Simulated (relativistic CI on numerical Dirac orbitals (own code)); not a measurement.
Electric-dipole transitions in Th LXXXIV

Calculated at this level of theory: Dirac-Coulomb-Breit CI, orbitals from a KLI potential per configuration, a model potential for QED, unscaled Slater integrals (own radial code, finite nucleus).

Configuration list (outside the closed core 1s2): 2s2.2p3, 2s.2p4, 2p5, 2s2.2p2.3s, 2p4.3s, 2s2.2p2.3p, 2p4.3p, 2s2.2p2.3d, 2p4.3d, 2s.2p3.3s, 2s.2p3.3p, 2s.2p3.3d, 2s2.2p2.4s, 2s2.2p2.4p, 2s2.2p2.4d, 2s2.2p2.4f, 2s2.2p.3s2, 2s2.2p.3s.3p, 2s2.2p.3s.3d, 2s2.2p2.5s, 2s2.2p.3p2, 2s2.2p2.5p, 2s2.2p2.5d, 2s2.2p2.5f, 2s.2p3.4s, 2s2.2p2.5g, 2s2.2p.3p.3d, 2s.2p3.4p, 2s.2p3.4d, 2s.2p2.3s2, 2s.2p3.4f, 2s2.2p.3d2, 2s.2p2.3s.3p, 2s.2p2.3s.3d, 2s.2p2.3p2, 2s.2p2.3p.3d. Levels of other configurations are missing.

| λ vac (nm) | Lower | Upper | A (s⁻¹) | gf | Branching (%) |
| --- | --- | --- | --- | --- | --- |
| 0.06429 | 2s2.2p3 2D°_5/2 [3] | 2s2.2p2.4d 2F_7/2 [259] | 1.82e+15 | 9.00e-01 | 83.9 |
| 0.06909 | 2s2.2p3 4S°_3/2 [2] | 2s2.2p2.3d 2D_3/2 [134] | 2.71e+15 | 7.76e-01 | 76.1 |
| 0.06913 | 2s2.2p3 2P°_1/2 [4] | 2s2.2p2.3d 2D_3/2 [140] | 3.33e+15 | 9.55e-01 | 94.5 |
| 0.06917 | 2s2.2p3 2D°_5/2 [3] | 2s2.2p2.3d 2F_5/2 [136] | 1.84e+15 | 7.92e-01 | 49.4 |
| 0.06918 | 2s2.2p3 2D°_5/2 [3] | 2s2.2p2.3d 2F_7/2 [133] | 3.41e+15 | 1.96e+00 | 99.7 |
| 0.06932 | 2s2.2p3 2P°_3/2 [1] | 2s2.2p2.3d 2P_1/2 [50] | 4.45e+15 | 6.41e-01 | 91.1 |
| 0.06937 | 2s2.2p3 2P°_3/2 [1] | 2s2.2p2.3d 2D_3/2 [49] | 3.92e+15 | 1.13e+00 | 84.1 |
| 0.06940 | 2s2.2p3 2P°_3/2 [1] | 2s2.2p2.3d 2D_5/2 [48] | 4.41e+15 | 1.91e+00 | 95.9 |
| 0.06942 | 2s.2p4 4P_5/2 [5] | 2s.2p3.3d 4P°_3/2 [171] | 4.18e+15 | 1.21e+00 | 86.1 |
| 0.06945 | 2s.2p4 4P_5/2 [5] | 2s.2p3.3d 4D°_5/2 [168] | 3.85e+15 | 1.67e+00 | 95.5 |
| 0.06948 | 2s.2p4 4P_5/2 [5] | 2s.2p3.3d 4F°_7/2 [166] | 3.09e+15 | 1.79e+00 | 93.1 |
| 0.06950 | 2s.2p4 2P_3/2 [7] | 2s.2p3.3d 2F°_5/2 [181] | 4.18e+15 | 1.82e+00 | 94.9 |
| 0.08480 | 2s2.2p3 2P°_3/2 [8] | 2s2.2p2.3d 2D_5/2 [156] | 2.42e+15 | 1.56e+00 | 99.3 |
| 0.08495 | 2s.2p4 2D_5/2 [10] | 2s.2p3.3d 2F°_7/2 [207] | 3.34e+15 | 2.89e+00 | 97.6 |
| 0.08508 | 2s2.2p3 4S°_3/2 [2] | 2s2.2p2.3d 2D_5/2 [55] | 3.28e+15 | 2.14e+00 | 68.7 |
| 0.08508 | 2s2.2p3 2P°_3/2 [8] | 2s2.2p2.3d 2P_3/2 [152] | 4.68e+15 | 2.03e+00 | 98.5 |
| 0.08510 | 2s2.2p3 2P°_3/2 [8] | 2s2.2p2.3d 2D_5/2 [151] | 3.98e+15 | 2.59e+00 | 98.8 |
| 0.08515 | 2s2.2p3 2D°_5/2 [3] | 2s2.2p2.3d 2F_7/2 [56] | 4.92e+15 | 4.28e+00 | 100.0 |
| 0.08517 | 2s2.2p3 4S°_3/2 [2] | 2s2.2p2.3d 2F_5/2 [54] | 1.91e+15 | 1.25e+00 | 62.5 |
| 0.08519 | 2s2.2p3 4S°_3/2 [2] | 2s2.2p2.3d 2P_3/2 [53] | 2.18e+15 | 9.49e-01 | 89.3 |
| 0.08520 | 2s2.2p3 2D°_5/2 [3] | 2s2.2p2.3d 2D_5/2 [55] | 1.47e+15 | 9.63e-01 | 30.8 |
| 0.08535 | 2s.2p4 2P_1/2 [11] | 2s.2p3.3d 2D°_3/2 [214] | 3.75e+15 | 1.64e+00 | 74.6 |
| 0.08537 | 2s.2p4 2D_3/2 [12] | 2s.2p3.3d 2D°_5/2 [215] | 5.59e+15 | 3.66e+00 | 94.0 |
| 0.08539 | 2s2.2p3 2P°_3/2 [1] | 2s2.2p2.3d 2D_5/2 [20] | 3.34e+15 | 2.19e+00 | 100.0 |
| 0.08543 | 2s.2p4 4P_5/2 [5] | 2s.2p3.3d 4D°_7/2 [75] | 4.55e+15 | 3.98e+00 | 99.5 |
| 0.08546 | 2s.2p4 4P_5/2 [5] | 2s.2p3.3d 4D°_5/2 [74] | 2.53e+15 | 1.66e+00 | 85.3 |
| 0.08550 | 2s.2p4 2D_5/2 [10] | 2s.2p3.3d 2D°_5/2 [195] | 4.15e+15 | 2.73e+00 | 92.2 |
| 0.08551 | 2s.2p4 4P_3/2 [9] | 2s.2p3.3d 4D°_3/2 [191] | 3.56e+15 | 1.56e+00 | 85.2 |
| 0.08552 | 2s2.2p3 2P°_1/2 [4] | 2s2.2p2.3d 2D_3/2 [57] | 3.00e+15 | 1.32e+00 | 88.7 |
| 0.08555 | 2s.2p4 4P_3/2 [9] | 2s.2p3.3d 4D°_5/2 [190] | 3.61e+15 | 2.38e+00 | 96.0 |
| 0.08559 | 2s.2p4 2P_3/2 [7] | 2s.2p3.3d 2D°_5/2 [80] | 4.77e+15 | 3.15e+00 | 97.2 |
| 0.08559 | 2s.2p4 2D_5/2 [10] | 2s.2p3.3d 2F°_7/2 [193] | 2.81e+15 | 2.47e+00 | 97.7 |
| 0.08578 | 2p5 2P°_3/2 [13] | 2p4.3d 2P_3/2 [247] | 4.55e+15 | 2.01e+00 | 93.9 |
| 0.08578 | 2p5 2P°_3/2 [13] | 2p4.3d 2D_5/2 [246] | 3.93e+15 | 2.60e+00 | 93.9 |
| 0.24706 | 2s2.2p2.3d 2G_7/2 [47] | 2s2.2p2.4f 2H°_9/2 [266] | 6.76e+14 | 6.19e+00 | 91.8 |
| 0.24739 | 2s2.2p2.3d 2D_3/2 [19] | 2s2.2p2.4f 2F°_5/2 [86] | 6.99e+14 | 3.85e+00 | 92.4 |
| 0.24780 | 2s.2p3.3d 2F°_7/2 [66] | 2s.2p3.4f 2G_9/2 [299] | 6.68e+14 | 6.15e+00 | 91.1 |
| 0.25684 | 2s2.2p2.3d 4D_7/2 [51] | 2s2.2p2.4f 4G°_9/2 [271] | 5.95e+14 | 5.88e+00 | 83.8 |
| 0.25702 | 2s2.2p2.3d 2G_9/2 [52] | 2s2.2p2.4f 2H°_11/2 [274] | 6.98e+14 | 8.30e+00 | 99.6 |
| 0.25704 | 2s.2p3.3d 4F°_9/2 [73] | 2s.2p3.4f 4G_11/2 [303] | 6.95e+14 | 8.26e+00 | 99.6 |
| 0.25785 | 2s.2p3.3d 2F°_7/2 [79] | 2s.2p3.4f 2G_9/2 [314] | 6.86e+14 | 6.84e+00 | 84.8 |
| 0.25837 | 2s2.2p2.3d 2D_5/2 [20] | 2s2.2p2.4f 2F°_7/2 [87] | 7.10e+14 | 5.69e+00 | 96.9 |
| 0.29758 | 2s2.2p3 2P°_3/2 [1] | 2s.2p4 2P_3/2 [7] | 1.47e+14 | 7.82e-01 | 99.9 |
| 0.55933 | 2s2.2p2.4f 2F°_5/2 [86] | 2s2.2p2.5g 2G_7/2 [137] | 2.08e+14 | 7.80e+00 | 94.4 |
| 0.56811 | 2s2.2p2.4f 2F°_7/2 [87] | 2s2.2p2.5g 2G_9/2 [139] | 2.11e+14 | 1.02e+01 | 97.8 |

Terms are leading LS components. Brackets give the number of a level in order of energy, since labels repeat. The list gives strong lines, with weight on those to low levels, without lines whose two gauges differ by over a factor of 2.5, among the lowest 393 of 1461 levels, so that lines to higher ones, which can be the strongest, are missing. Levels whose partners in the same complex of configurations lie outside the list can be far off, and so can their lines. Rates are taken at the computed energies, electric ones in the length gauge.

At this charge energies of transitions that change n are usually good to better than 1 %, and those within a shell (Δn = 0) to a few per cent.

LS names give the leading component of a level, which can be under half, so a name can repeat, a term be missing and a line seem to break the LS rules.

The calculation behind this took 2.8 s of wall time on one thread (processor not recorded).
